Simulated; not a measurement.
`CC(C)[SiH2]Cl` → HCl + `CC(C)[SiH]` at 298.15 K and 1 bar (silylene formation by 1,1-elimination).

Isolated molecules relaxed with PBE0-D4/def2-TZVP; ΔE leaves out vibrations. CBS: MP2 limit from def2 TZ/QZ plus the TZ coupled-cluster correction, frozen cores. This one scheme is used for every species. One conformer a species, not always the lowest.

| species | CCSD(T)/CBS energy (Eh) | H − E (kJ/mol) | S (J/(mol·K)) |
| --- | --- | --- | --- |
| `CC(C)[SiH2]Cl` | -868.49382 | 317.6 | 357.4 |
| HCl | -460.38127 | 26.6 | 186.8 |
| `CC(C)[SiH]` | -407.98328 | 280.1 | 308.3 |

H − E and S are ideal-gas, rigid-rotor, harmonic terms from PBE0-D4/def2-TZVP, for one conformer and one mirror image of each species. 1 Eh = 2625.50 kJ/mol, R = 8.31446 J/(mol·K).

Problem. By hand: ΔE, ΔH, ΔS and ΔG.

Solution. ΔE = (-460.38127) + (-407.98328) − (-868.49382) = 0.12927 Eh = 339.4 kJ/mol. Δ(H − E) = 26.6 + 280.1 − 317.6 = -10.9, so ΔH = 328.5 kJ/mol. ΔS = 186.8 + 308.3 − 357.4 = 137.7 J/(mol·K). ΔG = 328.5 − 298.15 × (137.7)/1000 = 287.4 kJ/mol.

Problem. By hand: the equilibrium constant, and the temperature at which ΔG would vanish if ΔH and ΔS stayed fixed.

Solution. log₁₀ K = −ΔG/(RT ln 10) = -50.4. ΔG = 0 at ΔH/ΔS = 2386 K.

The number of gas molecules changes by +1, which sets the sign of ΔS. A doubt of 5 kJ/mol in ΔE shifts log₁₀ K by 0.9 here. Other conformers and mirror images would add mixing entropy, several J/(mol·K) or more a flexible species. These are equilibria of isolated gas molecules and say nothing of rates. Largest T1 diagnostic: 0.012 (customary marks: 0.02 for closed shells, 0.045 for open ones).

Wall-clock times of runs on species here (2 to 14 atoms): PBE0-D4/def2-TZVP relaxation (3 runs), 0.65 to 36 s each; PBE0-D4/def2-TZVP vibrational analysis (3 runs), 1.5 s to 3.9 min each. They ran on 2 to 4 threads of AMD EPYC 7B13 (where recorded). Some hosts were shared with other jobs. The program was a development build.
